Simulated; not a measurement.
Reactions of ClH3OSiZn (`[SiH3][O][Zn][Cl]`).

Isolated molecules relaxed with PBE0-D4/def2-TZVP; ΔE leaves out vibrations. CCSD(T)/CBS is the MP2 limit (def2-TZVPP, def2-QZVPP) plus CCSD(T) − MP2 in def2-TZVPP, frozen cores. This one scheme is used for every species, atoms too. Functionals use def2-TZVPP. B3LYP here is the variant with VWN-RPA as its local correlation; programs differ in this. Open shells (•) are unrestricted, without spin–orbit coupling. Spin–orbit coupling would lower the free atoms: a little for Cl, O, Si. For Ge, Li outer-core shells are correlated without core-valence functions, so the limit isn't a true one: a few kJ/mol of doubt a bond, and 10 to 20 or more in all where bonds break to atoms. Scalar relativity is left out up to krypton. Each species was taken in one conformer, which may not be the lowest.

| reaction | B3LYP-D4 (kcal/mol) |
| --- | --- |
| `[SiH3][O][Zn][Cl]` + `CCOB(Cl)Cl` → `CC[O][Zn][Cl]` + `[SiH3]OB(Cl)Cl` | 7.5 |
| `[SiH3][O][Zn][Cl]` + CH₃OH → `C[O][Zn][O][SiH3]` + HCl | 23.9 |
| `[SiH3][O][Zn][Cl]` + CH₃SH → `C[S][Zn][Cl]` + `O[SiH3]` | -6.9 |
| `[SiH3][O][Zn][Cl]` + `CNC` → `C[N](C)[Zn][O][SiH3]` + HCl | 29.1 |
| `[SiH3][O][Zn][Cl]` + `[CH3][Al]([F])[F]` → `[F][Al]([F])[Zn][O][SiH3]` + `CCl` | 32.3 |
| `[SiH3][O][Zn][Cl]` → Cl• + 3 H• + O• + Si• + Zn (atom) | 483.3 |
| `[SiH3][O][Zn][Cl]` + `C[CH2][GeH3]` → `C[CH2][Zn][Cl]` + `[SiH3][O][GeH3]` | 2.7 |
| `[SiH3][O][Zn][Cl]` + `[Li][N](C)C` → `C[N](C)[Zn][O][SiH3]` + `[Li][Cl]` | -18.2 |

(1) Give the CCSD(T)/CBS values in the same order. (Estimate.)

Largest T1 diagnostic: 0.017, for Zn (atom).

Answers

(1) The program gave: 8.6, 25.2, -6.2, 30.4, 35.6, 496.8, 6.1, -18.1 kcal/mol.

Wall times of runs on species here (2 to 15 atoms): PBE0-D4/def2-TZVPP single point (20 runs), 0.2 to 39 s each on 2 to 4 threads, plus one NVIDIA H100 GPU for 3 of the runs; PBE0-D4/def2-TZVP vibrational analysis (19 runs), 1.5 s to 3.3 min each on 2 to 4 threads, plus one NVIDIA H100 GPU for 3 of the runs. They ran on various AMD EPYC, Arm Neoverse and Intel Xeon processors (where recorded). Some hosts and some GPUs were shared, so the times are rough. The program was a development build.
